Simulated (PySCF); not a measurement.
## Computed properties of Al2(mu-NH2)2(F)4 (Al2F4H4N2), SMILES [NH2][Al]([F])[F].[NH2][Al]([F])[F] (of the two monomers; the molecule is their bridged dimer), neutral, multiplicity 1

Al2(mu-NH2)2(F)4 (Al2F4H4N2), SMILES [Al]([NH2])([F])[F].[F][Al]([NH2])[F] (of the two monomers; the molecule is their bridged dimer), neutral, multiplicity 1. The structure is a stationary point at B3LYP-D3(BJ)/def2-SVP. The isomer is the one that the SMILES or the coordinates give; other isomers of the formula were not compared. Other conformers were not sampled. All values are computed for the isolated molecule unless a solvent is named; none is compared with measurement here.

**Structure.** The optimised structure has D2h symmetry. All 30 harmonic modes at B3LYP-D3(BJ)/def2-SVP (PySCF) are real, so it is a minimum.

**Vibrations.** The strongest infrared lines (harmonic, unscaled, degenerate partners summed) lie at 883 cm⁻¹ (652 km/mol, H 62 %, N 27 %, Al 8 %), 962 cm⁻¹ (309 km/mol, Al 55 %, F 40 %), 648 cm⁻¹ (249 km/mol, Al 47 %, N 44 %). The softest mode is at 49 cm⁻¹ and the zero-point energy is 42.1 kcal/mol.

**Electronic structure.** PBE0/def2-TZVP (PySCF) places the frontier levels at -10.04 and -0.53 eV, a gap of 9.51 eV, and gives a dipole moment of 0.00 D. PBE/def2-TZVP (PySCF) at the same geometry gives -8.34 and -1.37 eV, so its gap is 2.54 eV narrower. An orbital gap is neither the optical nor the fundamental gap.

**Excitations.** TDA-ωB97X/def2-SVPD (PySCF) has S1 at 8.75 eV (142 nm, f = 0.000, dark); the most intense of the 6 singlets computed lies at 9.29 eV (f = 0.33). T1 (TDA) is at 8.46 eV, 0.29 eV under S1. TDA-PBE/def2-SVPD (PySCF) puts S1 at 6.89 eV. No vertical singlet excitation falls in the visible range (under 3.1 eV).

**NMR.** GIAO shifts at PBE0/pcSseg-1 (PySCF) (non-relativistic, atoms alike by connectivity averaged): ¹H at 1.3 ppm against TMS; ¹⁹F at -198.9 ppm against CFCl3.
